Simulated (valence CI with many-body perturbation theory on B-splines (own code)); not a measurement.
**Hs102+: what the settings do**

Computed by relativistic CI+MBPT: four valence electrons over a frozen Dirac-Fock core [He], a basis of 6 s, 6 p, 5 d, 3 f, 1 g functions for each j, with the one-electron correlation potential Σ1, the two-electron term Σ2, the three-electron term Σ3, Breit, model QED; selected CI, second order for the rest, scaled by the run's own slope (own B-spline code, finite nucleus).

The last digits are not significant, and no measured levels were compared; by estimate large intervals hold to a few tenths of a per cent, small ones and those within an open d or f shell to about a per cent.

The reference run has the lowest level (2s^2 2p1/2^2) J=0 and an ionisation energy of 47311.0 eV. Its largest variational space holds 7311 state functions.

Levels are named by their leading jj configuration (3d3/2^4 stands for four electrons in 3d with j = 3/2), which in mixed levels can hold well under half, so a name can repeat and another be missing. Letters in brackets count levels of one name in rising energy.

| Level | Reference (× 10³ cm⁻¹) | Shift (cm⁻¹) |
| --- | --- | --- |
| (2s^2 2p1/2 2p3/2) J=1 | 73859 | -700 |
| (2s^2 2p1/2 2p3/2) J=2 | 73946 | -700 |
| (2s 2p1/2^2 2p3/2) J=2 | 78317 | +2.5 |
| (2s 2p1/2^2 2p3/2) J=1 | 79575 | +2.0 |
| (2s^2 2p3/2^2) J=2 | 148668 | -1398 |
| (2s^2 2p3/2^2) J=0 | 149584 | -1399 |
| (2s 2p1/2 2p3/2^2) J=2 [a] | 151995 | -700 |
| (2s 2p1/2 2p3/2^2) J=3 | 152310 | -698 |
| (2s 2p1/2 2p3/2^2) J=0 | 153483 | -702 |
| (2s 2p1/2 2p3/2^2) J=2 [b] | 153755 | -699 |
| (2s 2p1/2 2p3/2^2) J=1 [a] | 153772 | -699 |
| (2s 2p1/2 2p3/2^2) J=1 [b] | 153819 | -700 |

The ionisation energy moves by -0.12 eV.

Task: Which of these changes was made?
A. lowest core n in screening and Σ2 1 → 1
B. scale of Σ1 1 → 0.9
C. Davidson tolerance 2e-05 → 0.001

Result: B. scale of Σ1 1 → 0.9.

Cost: 4 timed runs behind this took 4 to 4.5 s of wall time each, on one thread of Arm Neoverse V2. The hosts were shared with other jobs.
